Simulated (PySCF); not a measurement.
## Computed spin Hamiltonian

C4H5ClFSi (doublet state).
Cartesian coordinates in Å at the GFN2-xTB level; atoms count from 1:
```
atom  x, y, z in Å
F1     1.790    2.173   -0.703
C2     1.780    0.870   -0.513
C3     2.387   -0.211   -0.156
C4     0.897   -0.336   -0.520
Si5   -0.417   -0.564    0.823
C6    -2.141   -0.214    0.069
Cl7   -3.375   -0.399    1.350
H8     3.251   -0.738    0.158
H9     0.673   -0.773   -1.494
H10   -0.190    0.280    1.995
H11   -2.417   -0.897   -0.731
H12   -2.237    0.807   -0.303
```

The hyperfine couplings belong to this conformer and change with its torsions.

As a line formula: `ClC[SiH][C@H]1C(F)=C1` [radical].

Theory: UKS B3LYP, pcH-1 on C Cl F H Si, non-relativistic, mean-field spin-orbit, GIAO (PySCF). Isolated species at its GFN2-xTB geometry (one conformer only). The geometry wasn't refined by DFT: couplings that depend on bond lengths, twists or pyramidal angles can differ widely from those at the functional's own minimum, by a factor of two or more for some ions and for spin on atoms past the first row. No stability test was run, so a lower SCF solution isn't excluded.

* g1, g2, g3: 2.00180, 2.00291, 2.00388
* g_iso: 2.00286
* Form of g: rhombic: the two nearest values differ by 46 % of g3 − g1
* ⟨S²⟩: 0.7518 (exact 0.7500)
* HOMO–LUMO gap, α and β orbitals: 5.29, 4.25 eV

Isotropic coupling and dipolar principal values T1 to T3, in 10⁻⁴ cm⁻¹ (1 × 10⁻⁴ cm⁻¹ = 2.998 MHz):

```csv
atom,isotope,a_iso,of which spin–orbit,T1,T2,T3,Mulliken spin population
F1,19F,3.9,0.0,-5.8,-2.5,8.4,0.00
C2,13C,14.5,0.0,-2.0,-0.8,2.8,0.02
C3,13C,4.9,0.0,-1.1,-0.7,1.8,0.04
C4,13C,10.8,0.0,-1.5,-1.3,2.7,-0.01
Si5,29Si,-155.1,0.3,-56.8,28.2,28.6,0.94
C6,13C,4.1,0.0,-1.1,-1.0,2.1,-0.01
Cl7,35Cl,1.1,0.0,-0.1,-0.1,0.2,0.00
H8,1H,1.4,0.0,-0.6,-0.3,1.0,0.00
H9,1H,-1.0,0.0,-1.2,-0.5,1.7,0.00
H10,1H,19.0,0.0,-3.1,0.4,2.7,0.01
H11,1H,2.0,0.0,-1.3,-0.8,2.2,0.00
H12,1H,16.2,0.0,-1.3,0.0,1.2,0.02
```

The largest Mulliken spin population is on Si5 (+0.94). The angles at Si5 add up to 332.4°, so it is pyramidal.

Under fast tumbling the dipolar parts average out, and these isotropic splittings remain (the largest six): 1 × 1H (H10, I = 1/2, 2 lines) with 2.03 mT, 1 × 1H (H12, I = 1/2, 2 lines) with 1.74 mT, 1 × 19F (F1, I = 1/2, 2 lines) with 0.41 mT, 1 × 1H (H11, I = 1/2, 2 lines) with 0.21 mT, 1 × 1H (H8, I = 1/2, 2 lines) with 0.15 mT and 1 × 35Cl (Cl7, I = 3/2, 4 lines) with 0.12 mT.

Main isotope only: 35Cl (natural samples also hold 24 % 37Cl, magnetic too, which adds its own pattern).

The 13C coupling of C2 (43.6 MHz) shows only in satellite lines or after enrichment, since that isotope makes up about 1.07 % of natural carbon.

The 29Si coupling of Si5 (-465.1 MHz) shows only in satellite lines or after enrichment, since that isotope makes up about 4.7 % of natural silicon.

The PySCF run behind this (12 atoms in its input) took 64 s of wall time on one thread of Arm Neoverse V1, with a peak memory of 0.91 GiB. The host was shared with other jobs, which can slow a run.
